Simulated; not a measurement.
Reaction (ligand exchange at the Se–Si bond): `C[Se][SiH2][Se]C` + PH₃ → `C[Se]P` + `C[Se][SiH3]`

Calculated with an electronic-structure code (gas phase, PBE0-D4/def2-TZVP geometries, no zero-point term in ΔE). CBS: MP2 limit from def2 TZ/QZ plus the TZ coupled-cluster correction, frozen cores. This one scheme is used for every species. DFT in def2-TZVPP. B3LYP here is the variant with VWN-RPA as its local correlation; programs differ in this. For Se outer-core shells are correlated without core-valence functions, which leaves a few kJ/mol of doubt a bond. Scalar relativity is left out up to krypton. Each species was taken in one conformer, which may not be the lowest.

`C[Se][SiH2][Se]C`:

Z-matrix (Å, degrees):
```
C
Se 1 1.959
H 1 1.088 2 110.1
H 1 1.088 2 110.5 3 122.4
H 1 1.089 2 106.4 3 -118.7
Si 2 2.273 1 97.5 3 -49.9
Se 6 2.259 2 109.6 1 153.0
H 6 1.490 2 106.5 1 30.8
H 6 1.485 2 113.6 1 -89.7
C 7 1.958 6 97.3 2 -61.7
H 10 1.088 7 109.7 6 51.7
H 10 1.088 7 106.4 6 170.6
H 10 1.088 7 110.0 6 -70.4
```

PH₃:

```xyz
4

P    -0.124    0.512   -0.244
H     0.945    0.330    0.673
H     0.224   -0.641   -0.996
H    -1.044   -0.201    0.568
```

`C[Se]P`:

```xyz
8

C    -0.008   -0.144   -1.452
Se   -1.135    0.065    0.128
P     0.536    0.144    1.637
H     0.561   -1.070   -1.391
H     0.657    0.710   -1.557
H    -0.688   -0.187   -2.303
H     0.075    1.267    2.372
H     0.001   -0.786    2.566
```

`C[Se][SiH3]`:

Z-matrix (Å, degrees):
```
C
Se 1 1.958
H 1 1.088 2 106.4
H 1 1.088 2 110.3 3 118.7
H 1 1.088 2 110.3 3 -118.7
Si 2 2.266 1 96.6 3 179.7
H 6 1.484 2 106.4 1 179.9
H 6 1.487 2 111.1 1 60.1
H 6 1.487 2 111.1 1 -60.3
```

| level | ΔE (eV) |
| --- | --- |
| B3LYP-D4 | 0.47 |
| ωB97X-V | 0.48 |
| PBE0 | 0.45 |
| MP2/def2-TZVPP | 0.54 |
| CCSD/def2-TZVPP | 0.50 |
| CCSD(T)/def2-TZVPP | 0.51 |
| MP2/def2-QZVPP | 0.53 |
| HF/CBS(def2) | 0.39 |

(1) What does CCSD(T)/CBS give? (Estimate.)

Largest T1 diagnostic among the species: 0.013.

## Answers

(1) The calculation gave: +0.51 eV. The listed levels differ from it by -0.04, -0.03, -0.06, 0.03, -0.01, 0.00, 0.02, -0.12 eV.

The D4 term adds +0.07 eV with B3LYP and +0.04 eV with PBE0; it sums over pairs of atoms, weighted by their polarisabilities, and B3LYP, whose exchange is more repulsive, gets the larger term. In def2-TZVPP, CCSD(T) changes the Hartree–Fock value by +0.11 eV (the triples alone add +0.01 eV) and MP2 changes it by +0.13 eV.

CCSD(T)/CBS has its own doubt, a few kJ/mol and more with outer-core shells, so smaller differences from it don't rank the levels.

Wall times of runs on species here (4 to 13 atoms): PBE0-D4/def2-TZVPP single point (4 runs), 0.65 to 7 s each on 2 threads, plus one NVIDIA H100 GPU for one of the runs; B3LYP-D4/def2-TZVPP single point (4 runs), 0.85 to 10 s each on 2 threads, plus one NVIDIA H100 GPU for one of the runs; CCSD(T)/def2-QZVPP single point, 10 s on 2 threads; MP2/def2-QZVPP single point (3 runs), 9 to 42 s each on 2 threads, plus one NVIDIA H100 GPU for one of the runs; CCSD(T)/def2-TZVPP single point (4 runs), 1 s to 2.9 min each on 2 threads, plus one NVIDIA H100 GPU for one of the runs; PBE0-D4/def2-TZVP vibrational analysis (3 runs), 8.5 s to 4 min each on 2 threads. They ran on AMD EPYC 7R13 or Arm Neoverse V1 (where recorded). Some hosts and some GPUs were shared, and the program was a development build.
